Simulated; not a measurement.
The americium ion Am19+, 76 electrons, occupied as [Xe] 4f14 5d8.

Calculated with a radial shooting solver on a logarithmic mesh with Libxc functionals: scalar-relativistic Kohn-Sham, PBE, spin-polarised, spherical densities, finite nucleus; open shells are filled with parallel spins first (spin-orbit coupling, left out, can overturn this in heavy ions); Fermi nuclear charge, rms radius 5.9048 fm.

Energy parts (eV):
total: -823166.85
kinetic: 980691.48
electron-nucleus: -2064540.71
Hartree: 273873.84
exchange-correlation: -13191.47

Orbitals (lengths in bohr, moments of r in powers of bohr):
| orbital | occ. | eigenvalue (eV) | <1/r> | <r^4> | <r> |
|---|---|---|---|---|---|
| 1s up | 1 | -125802.4 | 130.0 | 1.650e-07 | 0.01301 |
| 1s down | 1 | -125802.4 | 130.0 | 1.650e-07 | 0.01301 |
| 2s up | 1 | -24142.27 | 30.67 | 0.00002222 | 0.05460 |
| 2s down | 1 | -24141.73 | 30.67 | 0.00002222 | 0.05460 |
| 2p up | 3 | -19911.55 | 25.17 | 0.00002089 | 0.05131 |
| 2p down | 3 | -19911.08 | 25.17 | 0.00002088 | 0.05131 |
| 3s up | 1 | -6455.823 | 11.28 | 0.0007812 | 0.1409 |
| 3s down | 1 | -6455.588 | 11.28 | 0.0007811 | 0.1409 |
| 3p up | 3 | -5289.637 | 9.741 | 0.0009536 | 0.1458 |
| 3p down | 3 | -5289.381 | 9.741 | 0.0009535 | 0.1458 |
| 3d up | 5 | -4324.542 | 9.003 | 0.0007389 | 0.1328 |
| 3d down | 5 | -4324.130 | 9.003 | 0.0007389 | 0.1328 |
| 4s up | 1 | -1964.681 | 4.942 | 0.01541 | 0.3036 |
| 4s down | 1 | -1964.194 | 4.942 | 0.01541 | 0.3036 |
| 4p up | 3 | -1583.024 | 4.317 | 0.02163 | 0.3280 |
| 4p down | 3 | -1582.578 | 4.317 | 0.02162 | 0.3280 |
| 4d up | 5 | -1215.578 | 3.903 | 0.02669 | 0.3392 |
| 4d down | 5 | -1215.048 | 3.904 | 0.02664 | 0.3391 |
| 4f up | 7 | -833.3531 | 3.571 | 0.02833 | 0.3311 |
| 4f down | 7 | -832.7856 | 3.572 | 0.02821 | 0.3309 |
| 5s up | 1 | -730.8375 | 2.302 | 0.2420 | 0.6135 |
| 5s down | 1 | -728.5698 | 2.306 | 0.2413 | 0.6128 |
| 5p up | 3 | -605.6153 | 2.013 | 0.3698 | 0.6802 |
| 5p down | 3 | -603.0335 | 2.015 | 0.3696 | 0.6798 |
| 5d up | 5 | -475.1876 | 1.756 | 0.5871 | 0.7574 |
| 5d down | 3 | -472.5276 | 1.756 | 0.5893 | 0.7577 |
| 6s up | 0 | -365.7039 | 1.231 | 2.547 | 1.118 |
| 6s down | 0 | -364.1948 | 1.226 | 2.567 | 1.120 |
| 6p up | 0 | -317.3973 | 1.098 | 3.807 | 1.235 |
| 6p down | 0 | -316.1697 | 1.095 | 3.837 | 1.237 |

The highest occupied level is 5d down at -472.53 eV. The spin density at the nucleus is -48.02 e/bohr^3 (1s -1.46, 2s -13.83, 3s 1.62, 4s 12.81, 5s -47.17). Spin moment in Bohr magnetons: 2. Summed over all electrons, <r^2> = 13.57 bohr^2, which gives a Langevin (diamagnetic) susceptibility term of -10.7 x 10^-6 cm^3/mol. The electron density at the nucleus is 8.75e+06 e/bohr^3 (large components only). For comparison, the ionisation energy in NIST's Atomic Spectra Database is 481 eV (theoretical). In exact Kohn-Sham theory the highest level is minus the ionisation energy; the functional's error, spin-orbit coupling or QED terms that a run lacks, the filling of open shells and the uncertainty of a tabulated value can all part the two. The density falls to 0.001 e/bohr^3 at r = 1.79 bohr.

Run time: the run behind this took 0.31 s on one thread (processor not recorded).
